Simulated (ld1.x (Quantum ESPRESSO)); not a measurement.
astatine (At): variants of one TM potential

Base potential:

At, norm-conserving Troullier–Martins (Kleinman–Bylander form), made with ld1.x (Quantum ESPRESSO) 7.5 (PBE, scalar-relativistic). Core [Xe] 4f14 5d10, reference 6s2 6p5. Waves: 6s (bound): rc 1.40 bohr; 6p (bound): rc 1.60 bohr. Local part: the p channel. Core correction: none.

All-electron outer shells of the reference configuration (PBE, scalar-relativistic, ld1.x):

| shell | level (eV) | outermost node (bohr) | outermost maximum (bohr) |
| --- | --- | --- | --- |
| 5p | -116.83 | 0.46 | 0.82 |
| 5d | -39.62 | 0.49 | 0.97 |
| 6s | -19.37 | 0.93 | 1.70 |
| 6p | -6.67 | 1.07 | 2.19 |

Cutoffs, loose and tight: the cutoffs (Ry, on a coarse ladder) from which the occupation-weighted sum of valence levels, in a spherical-Bessel basis at the reference potential, stays within 10 and 1 mRy of its value at 400 Ry. They do not see the model core or the augmentation charge, which bear on the density cutoff. Test errors are all-electron minus pseudo excitation energies from the reference, over the configurations 6s2 6p4; 6s2 6p3; 6s2 6p2; 6s2 6p4.5; 6s2 6p5.3; 6s1 6p6; 6s1 6p5. A dash means not determined; rows that change the core or the reference have their own tests.

A true bound ghost makes a file unfit for plane-wave use even where its test errors are small: the radial tests pick states by their node count and pass the ghost by.

| change | outcome | cutoff, loose | cutoff, tight | bound ghosts | largest test error (meV) |
| --- | --- | --- | --- | --- | --- |
| base | generated | 100 Ry | 180 Ry | s | +61 |
| all radii scaled by about 0.76 (s 1.06, p 1.22 bohr) | failed: run_pseudo: Errors in PS-KS equation | – | – | – | – |
| all radii scaled by about 0.83 (s 1.16, p 1.32 bohr) | failed: run_pseudo: Errors in PS-KS equation | – | – | – | – |
| all radii scaled by about 0.88 (s 1.24, p 1.40 bohr) | generated | 230 Ry | over 300 Ry | none | +443 |
| all radii scaled by about 1.04 (s 1.46, p 1.66 bohr) | generated | 70 Ry | 160 Ry | s | +41 |
| all radii scaled by about 1.09 (s 1.52, p 1.74 bohr) | generated | 60 Ry | 120 Ry | s | -69 |
| all radii scaled by about 1.17 (s 1.64, p 1.88 bohr) | generated | 35 Ry | 80 Ry | none | -38 |
| all radii scaled by about 1.23 (s 1.72, p 1.96 bohr) | generated | 30 Ry | 60 Ry | none | -57 |
| all radii scaled by about 1.30 (s 1.82, p 2.08 bohr) | generated | 30 Ry | 55 Ry | none | -61 |
| all radii scaled by about 1.40 (s 1.96, p 2.24 bohr) | generated | 30 Ry | 55 Ry | none | -60 |

Question: What comes out with this change to the base: all radii scaled by about 0.95 (s 1.34, p 1.52 bohr)?

Answer: outcome: generated; cutoff, loose: 140 Ry; cutoff, tight: 260 Ry; bound ghosts: s; largest test error (meV): +141.

Reading the sweep of the scale of all radii (base = 1) (base included, trends over the rows without a ghost): The loose cutoff falls from 230 Ry at 0.88 to 30 Ry at 1.4. A larger radius leaves more room for a smooth pseudo-wave, so fewer plane waves are needed; a smaller one forces it to follow the all-electron wave where it bends sharply. The median size of the test errors (rows with all tests solved) is not monotonic: lowest 3.0 meV at 1.3, highest 140.6 meV at 0.88. Bound ghosts are found at 0.95, 1, 1.04, 1.09. The generation fails at 0.76, 0.83.

Time and hardware: 11 timed runs behind this (2 unconverged or failed) lasted 0.44 to 2.1 s of wall time each (median 1.8 s), on one thread (processor not recorded).
